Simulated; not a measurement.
Results of a calculation; reference values are marked as such.
Ra III, 86 electrons, occupied as [Rn] (the NIST ground configuration).

Code: a radial shooting solver on a logarithmic mesh with Libxc functionals. Model: Dirac Kohn-Sham, AM05, spin-unpolarised, spherical densities, finite nucleus; Fermi nuclear charge, rms radius 5.7211 fm.

Energy parts (hartree):
| part | energy |
|---|---|
| total | -25025.8671 |
| kinetic | 29936.5309 |
| electron-nucleus | -63943.7390 |
| Hartree | 9410.1941 |
| exchange-correlation | -428.8531 |

Orbitals (lengths in bohr, moments of r in powers of bohr; <r^-3> diverges for s and p1/2; r(90%) holds 90 % of the orbital's charge):
orbital,occ.,eigenvalue (hartree),<r^-3>,<r^4>,<1/r>,r(90%)
1s1/2,2,-3816.027,-,2.482e-07,113.3,0.0269
2s1/2,2,-701.0817,-,0.00003443,28.40,0.0954
2p1/2,2,-675.6847,-,0.00001990,28.37,0.0829
2p3/2,4,-562.8167,30060,0.00003512,21.64,0.0957
3s1/2,2,-174.2049,-,0.001230,10.38,0.232
3p1/2,2,-162.5443,-,0.001050,10.29,0.224
3p3/2,4,-136.8569,7310,0.001590,8.519,0.248
3d3/2,4,-117.8534,1295,0.001020,8.424,0.223
3d5/2,6,-112.5212,1022,0.001151,8.050,0.229
4s1/2,2,-43.03853,-,0.02570,4.438,0.493
4p1/2,2,-37.84044,-,0.02647,4.332,0.498
4p3/2,4,-31.29255,1877,0.03895,3.717,0.548
4d3/2,4,-22.86209,308.4,0.04225,3.533,0.561
4d5/2,6,-21.64504,237.0,0.04716,3.401,0.577
4f5/2,6,-10.59823,56.33,0.05620,3.112,0.602
4f7/2,8,-10.29557,53.00,0.05939,3.063,0.610
5s1/2,2,-9.31298,-,0.5085,1.929,1.04
5p1/2,2,-7.37254,-,0.6326,1.816,1.10
5p3/2,4,-5.92836,411.3,0.9497,1.591,1.21
5d3/2,4,-3.10449,52.94,1.845,1.353,1.44
5d5/2,6,-2.89951,40.04,2.099,1.305,1.48
6s1/2,2,-1.72817,-,14.06,0.7875,2.38
6p1/2,2,-1.21046,-,24.06,0.6874,2.73
6p3/2,4,-0.99589,59.46,38.31,0.6014,3.07

The highest occupied level is 6p3/2 at -27.099 eV. Summed over all electrons, <r^2> = 57.63 bohr^2, which gives a Langevin (diamagnetic) susceptibility term of -45.6 x 10^-6 cm^3/mol. The electron density at the nucleus is 4.421e+06 e/bohr^3. The density falls to 0.001 e/bohr^3 at r = 3.92 bohr.

The calculation behind this needed 0.16 s (wall time) on one thread (processor not recorded).
